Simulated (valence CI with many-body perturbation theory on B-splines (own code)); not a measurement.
The numbers below are computed, except where a source is named.
## Ra XXXVIII: input, log and results

The program does CI of the valence electrons with many-body perturbation theory for a frozen closed Dirac-Fock core.

Command, and the settings that its task file holds:

```sh
python run_cv.py task.json out
```

```
atom Ra  Z=88  mass_number=226  rms_radius_fm=5.7211
core [Kr] 4d10 4f1
valence 4f5
avg = 1
basis = S
breit = 1
cap = 10000
capref = 1200
cscale = 1
de = 0.0
dress = 0
eps = 2e-08
h = 0.27
hh = 1
l2 = 3
lcore = 6
maxit = 60
n2 = 5
natural = 1
nlev = 20
nno = [2, 2, 3, 3, 2]
nroot = 26
nsp = [3, 3, 2, 2, 0]
pt2 = 1
qed = 1
rpa = 1
s1 = 1
s2 = 1
s3 = 1
screen = 1
tol = 2e-05
```

What became of the run, and why?

It gave no result: the perturbation theory needs a core of closed shells. The program said: "the core must hold closed shells only".
